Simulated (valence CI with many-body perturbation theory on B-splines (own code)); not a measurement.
The numbers below are computed, except where a source is named.
Run record, Mc83+

Level of theory: relativistic CI+MBPT: four valence electrons over a frozen Dirac-Fock core [Ar] 3d10, radial functions for each j: 6 s, 6 p, 5 d, 3 f, 1 g, with the one-electron correlation potential Σ1 (screened to all orders), the two-electron term Σ2, the three-electron term Σ3, Breit, model QED; selected single and double excitations, second order for the rest, scaled by the run's own slope (own B-spline code, finite nucleus).

Command, and the settings that its task file holds:

```sh
python run_cv.py task.json out
```

```
atom Mc  Z=115  mass_number=290  rms_radius_fm=6.1036
core [Ar] 3d10
valence 4s2 4p2
avg = 1
basis = S
breit = 1
cap = 10000
capref = 1200
cscale = 1
de = 0.0
dress = 0
eps = 2e-08
extrap = 1
h = 0.27
hh = 1
l2 = 3
lcore = 6
maxit = 60
n2 = 5
natural = 1
nlev = 20
nno = [3, 3, 3, 2, 1]
nroot = 26
nsp = [3, 3, 2, 1, 0]
pt2 = 1
qed = 1
rpa = 1
s1 = 1
s2 = 1
s3 = 1
screen = 1
tol = 0.03
whole = 1
```

It took 19 s on 1 thread of Intel(R) Xeon(R) 6975P-C (Granite Rapids) (shared host).

Log. The first blocks belong to the next ion, which gives the ionisation energy. Fields: 2J, parity (1 odd), roots, reference size, generating configurations, candidates as configurations/state functions, variational space P, stored matrix elements, Davidson steps; e2 is the range of second-order energies in hartree. The first line gives the box (bohr), its intervals, the orbitals and the steps of their self-consistent field. Window is the range of levels sought, series limit the energy at which the first omitted orbital would enter, core excitation an estimate of the first excitation out of the core, left out the lowest levels not solved, and shifts from estimates the range by which levels moved from their first estimate, all in cm⁻¹.

```
rmax 1.4 intervals 53 orbitals 36 references ['4s2 4p2', '4s2 4p 4d', '4s 4p3', '4s2 4p 4f', '4s2 4d2'] scf 2 t 0.7
2J=1 par=1 roots 2 ref 23 generators 2 cand 661/951 P 536/802 nnz 0 it 0
2J=1 par=1 roots 2 ref 23 generators 4 cand 624/910 P 628/925 nnz 0 it 0
   second order: generators 9 cand 742/1122 e2 -0.00000 -0.00000
reference levels 422, estimated 100, window 18089796 1/cm; series limit 34513105, core excitation 33945122
2J=0 par=0 roots 3 ref 24 generators 7 cand 1555/2582 P 1723/2686 nnz 6.6e+05 it 1
2J=0 par=0 roots 3 ref 24 generators 9 cand 1457/2420 P 1931/3045 nnz 8.1e+05 it 2
   second order: generators 17 cand 3192/6087 e2 -0.00002 -0.00000
2J=2 par=0 roots 3 ref 39 generators 3 cand 1364/4977 P 1140/3549 nnz 1.4e+06 it 2
2J=2 par=0 roots 3 ref 39 generators 6 cand 2743/12117 P 1818/6380 nnz 4.6e+06 it 2
   second order: generators 12 cand 3057/14802 e2 -0.00001 -0.00001
2J=4 par=0 roots 6 ref 58 generators 9 cand 3287/16646 P 1191/3576 nnz 1.3e+06 it 2
2J=4 par=0 roots 6 ref 58 generators 14 cand 3705/21917 P 2512/9994 nnz 8.9e+06 it 2
   second order: generators 28 cand 3543/23910 e2 -0.00005 -0.00001
2J=4 par=1 roots 5 ref 54 generators 6 cand 2745/13151 P 1141/3572 nnz 1.4e+06 it 2
2J=4 par=1 roots 5 ref 54 generators 13 cand 4368/25919 P 2368/9290 nnz 7.8e+06 it 2
   second order: generators 22 cand 4272/28251 e2 -0.00002 -0.00001
2J=2 par=1 roots 3 ref 43 generators 6 cand 2005/8214 P 1322/3559 nnz 1.4e+06 it 2
2J=2 par=1 roots 3 ref 43 generators 11 cand 2942/12592 P 2009/6081 nnz 3.7e+06 it 2
   second order: generators 17 cand 2958/14212 e2 -0.00003 -0.00001
2J=6 par=1 roots 4 ref 49 generators 6 cand 3125/17564 P 1154/3563 nnz 1.3e+06 it 2
2J=6 par=1 roots 4 ref 49 generators 12 cand 4022/26753 P 2387/9775 nnz 8.4e+06 it 2
   second order: generators 23 cand 4162/30802 e2 -0.00003 -0.00001
2J=6 par=0 roots 4 ref 41 generators 6 cand 3437/20419 P 983/3556 nnz 1.4e+06 it 2
2J=6 par=0 roots 4 ref 41 generators 9 cand 3929/26997 P 2227/9999 nnz 9.1e+06 it 2
   second order: generators 21 cand 4271/31622 e2 -0.00007 -0.00002
2J=8 par=0 roots 2 ref 31 generators 4 cand 2547/15140 P 1078/3536 nnz 1.4e+06 it 2
2J=8 par=0 roots 2 ref 31 generators 8 cand 3556/23486 P 1870/7535 nnz 5.7e+06 it 2
   second order: generators 16 cand 4304/30824 e2 -0.00004 -0.00001
2J=8 par=1 roots 2 ref 33 generators 3 cand 1714/9027 P 941/3542 nnz 1.5e+06 it 2
2J=8 par=1 roots 2 ref 33 generators 6 cand 3151/19559 P 1456/6066 nnz 4.3e+06 it 2
   second order: generators 13 cand 4239/26249 e2 -0.00002 -0.00002
2J=0 par=1 roots 1 ref 16 generators 3 cand 1276/1985 P 1642/2504 nnz 6e+05 it 1
2J=0 par=1 roots 1 ref 16 generators 5 cand 1424/2113 P 1765/2702 nnz 6.7e+05 it 2
   second order: generators 7 cand 2397/4099 e2 -0.00001 -0.00001
left out: unestimated 26220222, estimated 19995660, shifts from estimates 0 to 79
operators 1.4
```

The Davidson iterations converged. The settings are bad on purpose, so the numbers may not be properties of the ion.

The last digits are not significant, and no measured levels were compared; by estimate large intervals hold to a few tenths of a per cent, small ones and those within an open d or f shell to about a per cent. The start configuration was taken from a lighter ion of the sequence.

```yaml
Valence_energy: -1261.951 hartree
Ionisation_energy: 8305.2 eV
Reference_configurations_for_the_orbitals: 4s2 4p2, 4s2 4p 4d, 4s 4p3, 4s2 4p 4f, 4s2 4d2
Radial_orbitals: 36
Box_radius: 1.364 bohr
Largest_variational_space: 9999
Lowest_levels: (4s^2 4p1/2^2) J=0 0.00, (4s^2 4p1/2 4p3/2) J=1 8988.8, (4s^2 4p1/2 4p3/2) J=2 9044.4, (4s 4p1/2^2 4p3/2) J=2 10744, (4s 4p1/2^2 4p3/2) J=1 10945, (4s^2 4p1/2 4d3/2) J=2 11463, (4s^2 4p1/2 4d3/2) J=1 11757, (4s^2 4p1/2 4d5/2) J=2 13182, (4s^2 4p1/2 4d5/2) J=3 13204, (4s 4p1/2^2 4d3/2) J=1 13237, (4s 4p1/2^2 4d3/2) J=2 13302, (4s 4p1/2^2 4d5/2) J=3 14919, (4s 4p1/2^2 4d5/2) J=2 15039, (4s^2 4p1/2 4f5/2) J=3 15759 × 10³ cm⁻¹
```

Levels are named by their leading jj configuration (3d3/2^4 stands for four electrons in 3d with j = 3/2), which in mixed levels can hold well under half, so a name can repeat and another be missing.
